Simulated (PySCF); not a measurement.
# Ionisation energy of Lr⁶¹⁺ by level of theory

Lr⁶¹⁺ [Kr] 4d6 [4d3/2^4 4d5/2^2, M_J = 4] → Lr⁶²⁺ [Kr] 4d5 [4d3/2^4 4d5/2^1, M_J = 5/2], as a difference of total energies. Calculation: PySCF 2.14, in an uncontracted even-tempered set (16 s from 11 bohr⁻², ratio 2.8; 14 p from 14 bohr⁻², ratio 2.8; 9 d from 14 bohr⁻², ratio 2.8; 3 f from 56 bohr⁻², ratio 3); the two-component X2C-1e Hamiltonian. Correlated levels: [Ar] 3d10 frozen; the 88 highest virtual spinors dropped. "Screened" scales the spin-orbit matrix elements by Boettger's factors to mimic the two-electron term; Breit and QED terms are absent.

| method | ionisation energy (eV) |
| --- | --- |
| GHF (spin-free) | 4113.3 |
| GMP2 (spin-free) | 4113.6 |
| GHF (screened spin-orbit) | 4080.0 |
| GMP2 (screened spin-orbit) | 4079.6 |

Breit and QED terms and the two-electron picture change are absent.

The spin-free rows relax to the high-spin LS determinant and lack the spin-orbit shift.

The labels give the starting determinants; with spin-orbit coupling the two ends relaxed to ⟨J²⟩ = 20.00, ⟨L²⟩ = 14.20, ⟨S²⟩ = 2.95 and ⟨J²⟩ = 8.75, ⟨L²⟩ = 7.55, ⟨S²⟩ = 2.86.

For comparison: 4082 ± 12 eV (theoretical estimate listed by NIST; NIST Atomic Spectra Database, ionization energies).
